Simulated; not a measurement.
Saddle point of CH8OSSi, singlet (SiH₄SO ([OH][SiH2][SH]) + CH₄ → CH₆OSi ([CH3][SiH2][OH]) + H₂S; bonds formed: Si1–C7, S2–H6; bonds broken: Si1–S2, H6–C7), PBE0-D4/def2-TZVP structure:

```
12
angstrom
Si -0.3079 -0.6866 0.5286
S 1.9478 0.0686 1.3484
H 0.3947 -1.8904 0.0629
H -0.6878 -0.1211 1.8409
O -1.8016 -1.0748 -0.1027
H 0.7970 0.6129 0.0436
C -0.0530 0.9041 -0.8815
H 2.7061 -0.5492 0.4276
H -2.5564 -0.5997 0.2497
H -0.9360 1.4825 -0.6171
H -0.2408 0.2475 -1.7299
H 0.7381 1.6062 -1.1706
```

Energies are electronic, without zero-point energy. Barriers and step energies count from the start structure reached by relaxing down the imaginary mode; all methods use the PBE0-D4 structures, on which another method's saddle can fall below an end. Computed with an electronic-structure code (basis: def2-TZVPP, with def2-QZVPP for the basis limit); correlated methods freeze the cores. B3LYP uses VWN-RPA correlation. Extrapolation: Hartree–Fock as exp(−7.88 √X), correlation as X^−2.97.

```tsv
method	barrier (kcal/mol)	step energy (kcal/mol)
SPW92	49.98	17.19
PBE-D4	57.95	17.91
BLYP-D4	63.92	17.48
r2SCAN-D4	?	18.20
B97M-V	66.82	17.62
PBE0-D4	62.20	17.67
B3LYP-D4	67.06	17.34
r2SCAN0-D4	?	17.91
BHLYP-D4	72.41	17.30
CAM-B3LYP-D4	68.89	16.69
wB97X-V	67.98	16.79
wB97M-V	66.16	16.67
B2PLYP	68.91	17.42
PBE-QIDH	?	17.62
RPA on PBE	68.46	15.60
HF	86.64	16.83
MP2	66.70	17.55
CCSD	71.54	16.26
CCSD(T)	68.54	16.60
```

(1) Fill in the withheld barriers. (To be estimated.)

No T1 diagnostic of these runs exceeds 0.012.

Answers

(1) Computed: r2SCAN0-D4 64.63; r2SCAN-D4 61.95; PBE-QIDH 65.84 kcal/mol. Each is the energy of the saddle less that of the start structure, by the same method.

For comparison, the barrier by CCSD(T) at an estimated basis limit (MP2 extrapolated from triple and quadruple zeta, plus CCSD(T) − MP2 in triple zeta) is 67.42 kcal/mol.

Labels in which every atom is bracketed show which atoms are joined, not bond orders.

For scale, one of the runs: CCSD(T)/def2-TZVPP, 258 basis functions, launched by `dft run in.yaml --threads 4 --pin off --events-out ev --progress --plain --max-ram 9574MiB`. Hardware: 4 CPU threads of an Intel Xeon, shared host. Wall time 3.4 min; peak host memory 5.7 GiB.
